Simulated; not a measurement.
The numbers below are computed, except where a source is named.
All-electron atom: Es II in [Rn] 5f11 7s1. Code: a radial shooting solver on a logarithmic mesh with Libxc functionals. Model: scalar-relativistic Kohn-Sham, PBE, spin-unpolarised, spherical densities, finite nucleus; Fermi nuclear charge, rms radius 5.85 fm (estimated from 0.836 A^(1/3) + 0.57 fm).

Unscreened Slater integrals over Kohn-Sham orbitals (eV). Empty in this configuration: 6d.

\begin{tabular}{lr}
integral & value \\ \hline
F0(7s,7s) & 6.9276 \\
F0(7s,5f) & 8.7814 \\
G3(7s,5f) & 0.49476 \\
F0(7s,6p) & 8.5091 \\
G1(7s,6p) & 0.89226 \\
F0(7s,6s) & 8.7143 \\
G0(7s,6s) & 0.31901 \\
F0(7s,6d) & 7.3798 \\
G2(7s,6d) & 3.1698 \\
F0(5f,5f) & 21.721 \\
F2(5f,5f) & 10.590 \\
F4(5f,5f) & 6.8632 \\
F6(5f,5f) & 5.0227 \\
F0(5f,6p) & 17.046 \\
F2(5f,6p) & 7.3792 \\
G2(5f,6p) & 4.8635 \\
G4(5f,6p) & 3.5549 \\
F0(5f,6s) & 20.040 \\
G3(5f,6s) & 6.1956 \\
F0(5f,6d) & 10.525 \\
F2(5f,6d) & 2.8872 \\
F4(5f,6d) & 1.4430 \\
G1(5f,6d) & 1.6300 \\
G3(5f,6d) & 1.1677 \\
G5(5f,6d) & 0.86363 \\
F0(6p,6p) & 15.054 \\
F2(6p,6p) & 8.1897 \\
F0(6p,6s) & 16.652 \\
G1(6p,6s) & 10.075 \\
F0(6p,6d) & 10.099 \\
F2(6p,6d) & 4.2249 \\
G1(6p,6d) & 4.3078 \\
G3(6p,6d) & 2.6557 \\
F0(6s,6s) & 19.148 \\
F0(6s,6d) & 10.472 \\
G2(6s,6d) & 1.8224 \\
F0(6d,6d) & 8.1436 \\
F2(6d,6d) & 4.0997 \\
F4(6d,6d) & 2.6470 \\
\end{tabular}

Derived for the open shells (J is the average intra-shell exchange parameter used in DFT+U). 5f: F4/F2 = 0.648, F6/F2 = 0.474, J = (286 F2 + 195 F4 + 250 F6)/6435 = 0.8738 eV.

Timing: the calculation behind this took 0.19 s (wall time) on one thread (processor not recorded).
